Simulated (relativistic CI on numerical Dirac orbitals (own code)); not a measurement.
## Lr99+: computed level list

These numbers are calculated, not measured: Dirac-Coulomb-Breit CI, KLI orbitals optimised for each configuration, model QED, unscaled Slater integrals (own radial code, finite nucleus).

CI space (outside the closed core 1s2): 2s², 2s2p, 2p², 2p3s, 2p3p, 2s3s, 2s3p, 2s3d, 2s4s, 2s4p, 2s4d, 2s4f, 3s², 3s3p, 3p². Levels of other configurations are missing.

```
No.  Configuration  Term  J   E (eV)    %  Landé g  Lifetime (s)  jj configuration (%)
  1            2s²    ¹S  0      0.0   99                                  closed (99)
  2           2s2p   ³P°  0    312.7  100                               2s 2p1/2 (100)
  3           2s2p   ³P°  1    353.8   68    1.226      9.03e-11        2s 2p1/2 (100)
  4            2p²    ³P  0    856.6   66               6.22e-12          2p1/2^2 (99)
  5           2s2p   ³P°  2   7623.1  100    1.417      6.11e-13        2s 2p3/2 (100)
  6           2s2p   ¹P°  1   7769.8   68    1.097      2.24e-15        2s 2p3/2 (100)
  7            2p²    ³P  1   8085.9  100    1.436      2.97e-15     2p1/2 2p3/2 (100)
  8            2p²    ¹D  2   8098.7   66    1.084      3.07e-15     2p1/2 2p3/2 (100)
  9            2p²    ³P  2  15433.9   66    1.257      1.51e-15         2p3/2^2 (100)
 10            2p²    ¹S  0  15543.3   67               1.44e-15         2p3/2^2 (100)
 11           2s3s    ³S  1  24950.2  100    1.921      5.31e-16           2s 3s (100)
 12           2s3s    ¹S  0  25017.1   99               6.30e-16            2s 3s (99)
 13           2s3p   ³P°  1  25083.5   66    1.253      4.02e-16         2s 3p1/2 (99)
 14           2s3p   ³P°  0  25089.8  100               4.15e-14        2s 3p1/2 (100)
 15           2p3s   ³P°  0  25322.0  100               6.84e-16        2p1/2 3s (100)
 16           2p3s   ³P°  1  25325.1   66    1.254      5.86e-16         2p1/2 3s (99)
 17           2p3p    ³D  1  25392.3   74    0.585      2.60e-16     2p1/2 3p1/2 (100)
 18           2p3p    ³P  0  25501.8   66               2.53e-16      2p1/2 3p1/2 (99)
 19           2s3p   ³P°  2  27260.3  100    1.448      1.20e-14        2s 3p3/2 (100)
 20           2s3p   ¹P°  1  27272.3   67    1.153      5.14e-16        2s 3p3/2 (100)
 21           2s3d    ³D  1  27305.9  100    0.487      1.27e-16        2s 3d3/2 (100)
 22           2s3d    ³D  2  27308.9   63    1.051      1.21e-16        2s 3d3/2 (100)
 23           2p3p    ³D  2  27608.8   50    1.113      7.86e-16      2p1/2 3p3/2 (99)
 24           2p3p    ³P  1  27611.9   49    1.486      7.10e-16     2p1/2 3p3/2 (100)
 25           2s3d    ³D  3  27797.2  100    1.289      1.55e-16        2s 3d5/2 (100)
 26           2s3d    ¹D  2  27822.0   62    1.046      1.53e-16         2s 3d5/2 (99)
 27           2p3s   ³P°  2  32706.9  100    1.433      7.00e-16        2p3/2 3s (100)
 28           2p3s   ¹P°  1  32722.3   67    1.085      4.14e-16        2p3/2 3s (100)
 29           2p3p    ³D  2  32819.2   49    1.100      2.45e-16     2p3/2 3p1/2 (100)
 30           2p3p    ³P  1  32820.6   50    1.417      2.43e-16     2p3/2 3p1/2 (100)
 31           2s4s    ³S  1  33306.9  100    1.932      8.85e-16           2s 4s (100)
 32           2s4s    ¹S  0  33329.8  100               8.91e-16           2s 4s (100)
 33           2s4p   ³P°  1  33357.9   67    1.264      6.27e-16        2s 4p1/2 (100)
 34           2s4p   ³P°  0  33359.6  100               1.64e-15        2s 4p1/2 (100)
 35           2s4p   ³P°  2  34258.8  100    1.458      4.73e-15        2s 4p3/2 (100)
 36           2s4p   ¹P°  1  34263.0   67    1.171      8.15e-16        2s 4p3/2 (100)
 37           2s4d    ³D  1  34276.5  100    0.504      2.82e-16        2s 4d3/2 (100)
 38           2s4d    ³D  2  34277.9   62    1.062      2.81e-16        2s 4d3/2 (100)
 39           2s4d    ³D  3  34486.8  100    1.300      3.53e-16        2s 4d5/2 (100)
 40           2s4d    ¹D  2  34495.6   62    1.061      3.46e-16        2s 4d5/2 (100)
 41           2s4f   ³F°  3  34496.9   58    1.015      6.52e-16        2s 4f5/2 (100)
 42           2s4f   ³F°  2  34498.5  100    0.665      6.51e-16        2s 4f5/2 (100)
 43           2s4f   ³F°  4  34595.3  100    1.221      6.96e-16        2s 4f7/2 (100)
 44           2s4f   ¹F°  3  34597.7   58    1.030      6.98e-16        2s 4f7/2 (100)
 45           2p3p    ³D  3  34973.0  100    1.280      5.62e-16     2p3/2 3p3/2 (100)
```

Energies count from the lowest computed level; ° marks odd parity; lifetimes are radiative, by E1, M1, E2, M2 decay to levels of this space only; some are left blank where a channel outside the calculation adds to the decay or the decay crosses a small, uncertain gap. Filled j subshells are mostly left out of the jj labels.

The mean weight of the leading LS term, summed over parents, in these 45 levels is 80 %, and that of the leading jj configuration (from the same eigenvectors) 100 %, so jj coupling describes them better and the LS labels are nominal.

At this charge energies of transitions that change n are usually good to better than 1 %, and those within a shell (Δn = 0) to a few per cent.

LS names give the leading component of a level, which can be under half, so a name can repeat, a term be missing and a line seem to break the LS rules.

The run behind this took 1.1 s (wall time) on one thread (processor not recorded).
